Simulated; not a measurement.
`C[Se][AlH][OH]` + `[OH][Al]([Cl])[Cl]` → `C[Se][Al]([Cl])[Cl]` + `[OH][AlH][OH]`  (redistribution)

Program: an electronic-structure code. Geometries: PBE0-D4/def2-TZVP. ΔE: electronic, gas phase. CCSD(T)/CBS is the MP2 limit (def2-TZVPP, def2-QZVPP) plus CCSD(T) − MP2 in def2-TZVPP, frozen cores. This one scheme is used for every species. DFT in def2-TZVPP. B3LYP here is the variant with VWN-RPA as its local correlation; programs differ in this. For Se outer-core shells are correlated without core-valence functions, which leaves a few kJ/mol of doubt a bond. Scalar relativity is left out up to krypton. Each species was taken in one conformer, which may not be the lowest.

| level | ΔE (kJ/mol) | difference from CCSD(T)/CBS |
| --- | --- | --- |
| PBE-D4 | -5.9 | -0.4 |
| r2SCAN-D4 | -3.3 | 2.2 |
| B3LYP-D4 | -6.5 | -1.0 |
| B2PLYP | -4.3 | 1.2 |
| PBE | -4.0 | 1.5 |
| PBE0 | -2.9 | 2.6 |
| MP2/def2-TZVPP | -6.2 | -0.7 |
| CCSD/def2-TZVPP | -3.0 | 2.5 |
| CCSD(T)/def2-TZVPP | -3.9 | 1.6 |
| HF/CBS(def2) | 0.3 | 5.8 |
| CCSD(T)/CBS | -5.5 | 0 |

Largest T1 diagnostic among the species: 0.012.

In def2-TZVPP, CCSD(T) changes the Hartree–Fock value by −4.3 kJ/mol (the triples alone add −0.9 kJ/mol) and MP2 changes it by −6.6 kJ/mol. The D4 term adds −3.1 kJ/mol with B3LYP and −1.8 kJ/mol with PBE0; it sums over pairs of atoms, weighted by their polarisabilities, and B3LYP, whose exchange is more repulsive, gets the larger term.

CCSD(T)/CBS has its own doubt, a few kJ/mol and more with outer-core shells, so smaller differences from it don't rank the levels.

Wall-clock times of runs on species here (5 to 9 atoms): PBE-D4/def2-TZVPP single point (4 runs), 0.45 to 2.9 s each; r2SCAN-D4/def2-TZVPP single point (4 runs), 0.75 to 6 s each; PBE0-D4/def2-TZVP relaxation (4 runs), 2.6 to 34 s each; CCSD(T)/def2-TZVPP single point (4 runs), 2.7 s to 3.2 min each. They ran on 4 threads of various Arm Neoverse and Intel Xeon processors. The hosts were shared, and the program was a development build.
